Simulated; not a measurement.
`BB(C)F` + `[NH2][AlH2]` → `CB(F)[NH][AlH2]` + BH₃ at 298.15 K and 1 bar (cleavage of the B–B bond).

Program: an electronic-structure code. Geometries: PBE0-D4/def2-TZVP. ΔE: electronic, gas phase. CCSD(T)/CBS is the MP2 limit (def2-TZVPP, def2-QZVPP) plus CCSD(T) − MP2 in def2-TZVPP, frozen cores. This one scheme is used for every species. Each species was taken in one conformer, which may not be the lowest. Close contacts that the SMILES don't draw, and that count in the energies: Al···F 2.01 Å in `CB(F)[NH][AlH2]`.

```json
{"species": "`BB(C)F`", "CCSD(T)/CBS energy (Eh)": "-190.46407", "H − E (kJ/mol)": "182.1", "S (J/(mol·K))": "316.4"}
{"species": "`[NH2][AlH2]`", "CCSD(T)/CBS energy (Eh)": "-299.14566", "H − E (kJ/mol)": "115.0", "S (J/(mol·K))": "251.7"}
{"species": "`CB(F)[NH][AlH2]`", "CCSD(T)/CBS energy (Eh)": "-463.11231", "H − E (kJ/mol)": "216.2", "S (J/(mol·K))": "336.7"}
{"species": "BH₃", "CCSD(T)/CBS energy (Eh)": "-26.55200", "H − E (kJ/mol)": "78.7", "S (J/(mol·K))": "188.3"}
```

H − E and S are ideal-gas, rigid-rotor, harmonic terms from PBE0-D4/def2-TZVP, for one conformer and one mirror image of each species. 1 Eh = 2625.50 kJ/mol, R = 8.31446 J/(mol·K).

Problem. By hand: ΔE, ΔH, ΔS and ΔG.

Solution. ΔE = (-463.11231) + (-26.55200) − (-190.46407) − (-299.14566) = -0.05458 Eh = -143.3 kJ/mol. Δ(H − E) = 216.2 + 78.7 − 182.1 − 115.0 = -2.2, so ΔH = -145.5 kJ/mol. ΔS = 336.7 + 188.3 − 316.4 − 251.7 = -43.1 J/(mol·K). ΔG = -145.5 − 298.15 × (-43.1)/1000 = -132.6 kJ/mol.

Problem. By hand: the equilibrium constant, and the temperature at which ΔG would vanish if ΔH and ΔS stayed fixed.

Solution. log₁₀ K = −ΔG/(RT ln 10) = 23.2. ΔG = 0 at ΔH/ΔS = 3376 K, far beyond where these terms or the molecules hold.

ΔH outweighs TΔS. A doubt of 5 kJ/mol in ΔE shifts log₁₀ K by 0.9 here. Other conformers and mirror images would add mixing entropy, several J/(mol·K) or more a flexible species. Modes under 60 cm⁻¹, often nearly free rotors, make the harmonic entropy too high. These are equilibria of isolated gas molecules and say nothing of rates. Largest T1 diagnostic: 0.012 (customary marks: 0.02 for closed shells, 0.045 for open ones).

Wall-clock times of runs on species here (4 to 11 atoms): PBE0-D4/def2-TZVPP single point (4 runs), 0.45 to 2 s each on 2 to 4 threads; MP2/def2-QZVPP single point (2 runs), 14 s each on 2 to 4 threads; PBE0-D4/def2-TZVP relaxation (4 runs), 2 to 20 s each on 2 to 4 threads; CCSD(T)/def2-TZVPP single point (4 runs), 0.85 to 89 s each on 2 to 4 threads; CCSD(T)/def2-QZVPP single point (2 runs), 4.6 to 77 s each on 2 threads; PBE0-D4/def2-TZVP vibrational analysis (4 runs), 3.5 s to 1.7 min each on 2 to 4 threads. They ran on AMD EPYC 7B13 or Arm Neoverse V2 (where recorded). Some hosts were shared, and the program was a development build.
